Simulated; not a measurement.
Os, configuration [Xe] 4f14 5d6 6s2 (the NIST ground configuration).

Calculated with a radial shooting solver on a logarithmic mesh with Libxc functionals: scalar-relativistic Kohn-Sham, r2SCAN, spin-polarised, spherical densities, finite nucleus; open shells are filled with parallel spins first (spin-orbit coupling, left out, can overturn this in heavy ions); meta-GGA in the generalised Kohn-Sham scheme; Fermi nuclear charge, rms radius 5.4126 fm.

Energy parts (Ry):
| part | energy |
|---|---|
| total | -34505.4652 |
| kinetic | 38231.8192 |
| electron-nucleus | -85507.6196 |
| Hartree | 13447.9881 |
| exchange-correlation | -677.6530 |

Orbitals (lengths in bohr, moments of r in powers of bohr; r(max) is where P^2 peaks):
\begin{tabular}{lrrrrr}
orbital & occ. & eigenvalue (Ry) & <r> & <1/r> & r(max) \\ \hline
1s up & 1 & -5434.648 & 0.01774 & 90.42 & 0.01103 \\
1s down & 1 & -5434.649 & 0.01774 & 90.42 & 0.01103 \\
2s up & 1 & -948.4905 & 0.07489 & 21.19 & 0.06338 \\
2s down & 1 & -948.4661 & 0.07489 & 21.19 & 0.06337 \\
2p up & 3 & -825.7958 & 0.06728 & 19.05 & 0.05219 \\
2p down & 3 & -825.7770 & 0.06728 & 19.05 & 0.05219 \\
3s up & 1 & -221.4789 & 0.1937 & 7.862 & 0.1786 \\
3s down & 1 & -221.4767 & 0.1937 & 7.862 & 0.1786 \\
3p up & 3 & -185.2862 & 0.1944 & 7.220 & 0.1772 \\
3p down & 3 & -185.2820 & 0.1944 & 7.220 & 0.1772 \\
3d up & 5 & -144.7589 & 0.1763 & 6.802 & 0.1446 \\
3d down & 5 & -144.7450 & 0.1763 & 6.802 & 0.1446 \\
4s up & 1 & -47.18051 & 0.4318 & 3.342 & 0.4048 \\
4s down & 1 & -47.16126 & 0.4319 & 3.341 & 0.4049 \\
4p up & 3 & -35.25615 & 0.4591 & 3.032 & 0.4250 \\
4p down & 3 & -35.23949 & 0.4592 & 3.031 & 0.4250 \\
4d up & 5 & -20.37127 & 0.4890 & 2.705 & 0.4347 \\
4d down & 5 & -20.35121 & 0.4889 & 2.705 & 0.4348 \\
4f up & 7 & -3.86906 & 0.5579 & 2.237 & 0.4068 \\
4f down & 7 & -3.83445 & 0.5548 & 2.244 & 0.4068 \\
5s up & 1 & -6.93619 & 1.013 & 1.323 & 0.9165 \\
5s down & 1 & -6.78040 & 1.005 & 1.337 & 0.9127 \\
5p up & 3 & -3.92534 & 1.177 & 1.118 & 1.034 \\
5p down & 3 & -3.71692 & 1.164 & 1.134 & 1.027 \\
5d up & 5 & -0.56619 & 1.775 & 0.7420 & 1.356 \\
5d down & 1 & -0.32662 & 1.883 & 0.7188 & 1.340 \\
6s up & 1 & -0.51543 & 2.862 & 0.4462 & 2.422 \\
6s down & 1 & -0.40851 & 3.157 & 0.3981 & 2.609 \\
\end{tabular}

The highest occupied level is 5d down at -4.444 eV. For comparison, the ionisation energy in NIST's Atomic Spectra Database is 8.438 eV (measured). In exact Kohn-Sham theory the highest level is minus the ionisation energy, but local and semilocal functionals leave it too shallow, through self-interaction and a potential that decays too fast; potentials with the right tail come closer. The electron density at the nucleus is 1.788e+06 e/bohr^3 (large components only). Summed over all electrons, <r^2> = 66.34 bohr^2, which gives a Langevin (diamagnetic) susceptibility term of -52.5 x 10^-6 cm^3/mol. The density falls to 0.001 e/bohr^3 at r = 4.61 bohr.

The run behind this needed 0.35 s on one thread (processor not recorded).
